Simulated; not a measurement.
A nudged elastic band was laid between two geometries of CH6N2Si + H2O (13 atoms, charge 0, multiplicity 1).

Level of theory: UKS PBE-D4/6-31G*.

- movable images: 7
- climbing image: yes
- spring: 5.0 eV/Å²
- optimiser: quadratic models (default)
- start path: through a guess of the saddle point
- force threshold: 0.05 eV/Å
- iteration limit: 60
- end points: relaxed

Initial state:

```xyz
13
Properties=species:S:1:pos:R:3
H 0.407 1.100 1.370
N 0.113 0.118 1.192
C -0.085 -0.217 -0.117
Si -0.889 -1.918 -0.488
N 0.281 0.621 -1.053
H 0.750 2.189 -0.237
O 0.977 2.718 0.589
H -0.319 -0.423 1.934
H -0.810 -2.836 0.698
H -0.176 -2.531 -1.654
H -2.330 -1.723 -0.853
H 0.126 0.243 -1.994
H 1.953 2.659 0.613
```

Final state:

```xyz
13
Properties=species:S:1:pos:R:3
H 0.585 1.875 1.240
N 0.031 0.136 1.245
C -0.089 -0.247 -0.001
Si -0.888 -1.913 -0.511
N 0.364 0.573 -0.995
H 0.640 1.532 -0.700
O 0.947 2.684 0.761
H -0.296 -0.582 1.901
H -0.719 -2.870 0.629
H -0.255 -2.474 -1.752
H -2.352 -1.718 -0.773
H 0.123 0.392 -1.964
H 1.909 2.613 0.921
```

(1) Which bonds break or form, and what moves?

(2) What energy profile does the band end with?

(3) What is the geometry of the highest image?

(4) What are the harmonic wavenumbers there?

Results:

(1) Bonds broken: H1–N2, H6–O7. Bonds formed: H1–O7, N5–H6.

(2) It converged. The highest image is number 4 of 0 to 8, 11.7 kcal/mol above the ends, which have the same energy within 2 meV. A vibrational analysis at the climbing image gives one clearly imaginary mode, 1379i cm⁻¹: a first-order saddle point. The orbitals were unrestricted but ended closed-shell.

```csv
image,path coordinate (Å),energy (kcal/mol),H1–N2 (Å),H6–O7 (Å),H1–O7 (Å)
0,0.00,0.0,1.04,1.01,1.89
1,0.22,0.3,1.04,1.02,1.82
2,0.45,2.2,1.06,1.04,1.68
3,0.67,7.4,1.12,1.13,1.50
4,0.90,11.7,1.23,1.31,1.31
5,1.12,7.4,1.41,1.50,1.13
6,1.35,2.2,1.59,1.69,1.04
7,1.57,0.3,1.75,1.82,1.01
8,1.80,0.0,1.83,1.89,1.01
```

(3) 
```xyz
13
Properties=species:S:1:pos:R:3
H 0.473 1.379 1.240
N 0.047 0.224 1.224
C -0.088 -0.171 -0.046
Si -0.862 -1.862 -0.484
N 0.299 0.687 -0.995
H 0.664 1.734 -0.462
O 0.878 2.459 0.613
H -0.251 -0.418 1.957
H -0.720 -2.790 0.683
H -0.172 -2.434 -1.685
H -2.316 -1.681 -0.798
H 0.194 0.405 -1.969
H 1.852 2.468 0.723
```

(4) 1379i, 27, 80, 192, 346, 379, 391, 507, 561, 579, 592, 607, 643, 717, 804, 879, 900, 908, 1127, 1157, 1270, 1395, 1414, 1493, 1564, 1669, 1915, 2187, 2205, 2207, 3522, 3527, 3643 cm⁻¹.

Run time: 2.6 min on 4 threads of Arm Neoverse N1, with other jobs on the host, peak memory 0.18 GiB.
